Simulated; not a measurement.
Computed with an electronic-structure code on PBE0-D4/def2-TZVP structures; ΔE is electronic, products minus reactants. CCSD(T)/CBS adds triple-zeta CCSD(T) − MP2 to the extrapolated MP2 energy (def2 sets, frozen cores). DFT in def2-TZVPP. HSE06 is defined as in plane-wave codes. def2 core potentials past Kr. For Hf, Se outer-core shells are correlated without core-valence functions, which leaves a few kJ/mol of doubt a bond. Scalar relativity is left out up to krypton. Each species was taken in one conformer, which may not be the lowest.

`CC(C)[NH][Hf]([Cl])([Cl])[Cl]` + H₂Se → `[Cl][Hf]([Cl])([Cl])[SeH]` + `CC(C)N`  (ligand exchange at the Hf–N bond)

```tsv
species	HSE06-D4 energy (Eh)
`CC(C)[NH][Hf]([Cl])([Cl])[Cl]`	-1602.22300
H₂Se	-2402.46605
`[Cl][Hf]([Cl])([Cl])[SeH]`	-3830.35575
`CC(C)N`	-174.33964
```

Question: Work out ΔE.

Answer: ΔE = (-3830.35575) + (-174.33964) − (-1602.22300) − (-2402.46605) = -0.00634 Eh = -0.17 eV. CCSD(T)/CBS gives -0.14 eV.

Question: What do rigid-rotor, harmonic-oscillator terms from PBE0-D4/def2-TZVP frequencies (298.15 K, 1 bar) make of the CCSD(T)/CBS value? (Best estimate.)

Answer: the program gave: ΔZPE = +0.13 eV, ΔH = -0.03 eV, ΔS = 20 J/(mol·K), ΔG = -0.09 eV. Modes under 50 cm⁻¹ make the entropy rough.

Largest T1 diagnostic among the species: 0.014.

In def2-TZVPP, CCSD(T) changes the Hartree–Fock value by +0.16 eV (the triples alone add +0.01 eV) and MP2 changes it by +0.12 eV. Leaving LDA and LC-ωPBE aside and taking each functional with its dispersion term where it has one, the values, not all of them listed here, spread over 0.13 eV, from PBE-QIDH to CAM-B3LYP-D4. LDA lies +0.11 eV from PBE without D4.

Wall-clock times of runs on species here (3 to 16 atoms): LC-wPBE/def2-TZVPP single point (4 runs), 0.72 to 15 s each on 2 to 5 threads, plus one NVIDIA H100 GPU for one of the runs; PBE0-D4/def2-TZVP vibrational analysis (4 runs), 4.5 s to 3.8 min each on 2 to 5 threads, plus one NVIDIA H100 GPU for one of the runs. They ran on AMD EPYC 7R13 or Arm Neoverse V2. The hosts and some GPUs were shared, so the times are rough. The program was a development build.
